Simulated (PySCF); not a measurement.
## SMILES C(C)(=O)[C@H]1C[NH2+][C@H]1C, [C$_{6}$H$_{12}$NO]+, charge +1

Geometry:
```
atom   x (Å)   y (Å)   z (Å)
  C1  -2.186   0.777  -1.151
  C2  -0.950   0.007  -0.883
  O3  -0.220  -0.463  -1.727
  C4  -0.570  -0.202   0.590
  C5  -0.064  -1.647   0.760
  N6   1.290  -1.171   0.367
  C7   0.908   0.211   0.825
  C8   1.538   1.347   0.060
  H9  -2.131   1.751  -0.665
 H10  -2.334   0.906  -2.219
 H11  -3.043   0.254  -0.727
 H12  -1.313   0.172   1.286
 H13  -0.084  -1.994   1.792
 H14  -0.481  -2.402   0.096
 H15   2.126  -1.627   0.739
 H16   1.301  -1.142  -0.674
 H17   1.112   0.303   1.895
 H18   2.607   1.388   0.255
 H19   1.383   1.253  -1.012
 H20   1.105   2.288   0.388
```

Total charge +1.

Computed, not measured: TDDFT CAM-B3LYP/def2-SVPD circular dichroism and optical rotation, one conformer, gas phase (PySCF 2.14.0). Geometry: GFN2-xTB.

The molecule is flexible and this is one conformer; a measurement averages over conformers.

Stereocentres: C4 S, C7 S.

Q: Give the optical rotatory dispersion at 633, 589.3, 546, 436, 405, 365, 355 nm.

A: [α] in deg dm⁻¹ (g/mL)⁻¹:
| λ (nm) | origin-invariant length gauge | modified velocity gauge | length gauge (centre of mass) | isotropic polarisability (au) |
| --- | --- | --- | --- | --- |
| 633 | +49.6 | +54.9 | +49.0 | 73.5 |
| 589.3 | +57.7 | +64.0 | +57.1 | 73.7 |
| 546 | +67.8 | +75.4 | +67.1 | 73.9 |
| 436 | +109.6 | +123.7 | +108.4 | 74.9 |
| 405 | +127.7 | +145.7 | +126.4 | 75.3 |
| 365 | +155.9 | +182.2 | +154.3 | 76.1 |
| 355 | +163.1 | +192.8 | +161.4 | 76.3 |

Q: And for the mirror image at 589.3 nm?

A: -57.7 deg dm⁻¹ (g/mL)⁻¹ (origin-invariant length gauge): the same size and the opposite sign.

Q: What is the molar rotation [Φ] = [α]·M/100 of the geometry above at 589.3 nm?

A: With M = 114.17 g/mol, +65.8 deg cm² dmol⁻¹ (origin-invariant length gauge).

The first excitation lies at 4.54 eV (273 nm) with R = -0.5 × 10⁻⁴⁰ esu² cm² (velocity form).

The PySCF run behind this (20 atoms in its input) needed 2.6 min of wall time on one thread of Arm Neoverse V2, with a peak memory of 1.2 GiB. The host was shared with other jobs, which can slow a run.
